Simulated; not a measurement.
Ac II, 88 electrons, occupied as [Rn] 5f1 6d1 (not the ground configuration). Calculated with a radial shooting solver on a logarithmic mesh with Libxc functionals: scalar-relativistic Kohn-Sham, r2SCAN, spin-polarised, spherical densities, finite nucleus; open shells are filled with parallel spins first (spin-orbit coupling, left out, can overturn this in heavy ions); meta-GGA in the generalised Kohn-Sham scheme; Fermi nuclear charge, rms radius 5.7848 fm.

Radial electron density D(r) = 4 pi r^2 rho(r):

| r (bohr) | D(r) (e/bohr) | spin D(r) |
|---|---|---|
| 0.001708 | 36.95 | -0.0000774 |
| 0.002333 | 53.06 | -0.000110 |
| 0.003213 | 73.62 | -0.000151 |
| 0.004389 | 95.68 | -0.000199 |
| 0.005997 | 115.4 | -0.000257 |
| 0.008258 | 126.6 | -0.000350 |
| 0.01128 | 124.5 | -0.000542 |
| 0.01554 | 114.5 | -0.000969 |
| 0.02123 | 115.1 | -0.00162 |
| 0.029 | 140.1 | -0.00190 |
| 0.03993 | 170.5 | -0.0000744 |
| 0.05455 | 163.1 | 0.00500 |
| 0.07513 | 137.0 | 0.0106 |
| 0.1026 | 154.2 | 0.0140 |
| 0.1402 | 158.5 | 0.0293 |
| 0.1931 | 106.1 | 0.0699 |
| 0.2638 | 108.8 | 0.0944 |
| 0.3633 | 105.3 | 0.0431 |
| 0.4963 | 53.00 | -0.00520 |
| 0.678 | 35.66 | 0.143 |
| 0.9337 | 24.52 | 0.360 |
| 1.276 | 11.87 | 0.411 |
| 1.757 | 7.300 | 0.501 |
| 2.4 | 3.600 | 0.590 |
| 3.279 | 1.062 | 0.456 |
| 4.515 | 0.2652 | 0.224 |
| 6.168 | 0.06938 | 0.0685 |
| 8.495 | 0.01112 | 0.0111 |
| 11.6 | 0.001006 | 0.00101 |

D(r) has 4 maxima, at r = 0.00916, 0.0443, 0.123, 0.310 bohr, and minima at 0.0182, 0.0782, 0.219 bohr, inside which lie 1.85, 10.85, 30.04 electrons.

Cost: the calculation behind this needed 0.36 s on one thread (processor not recorded).
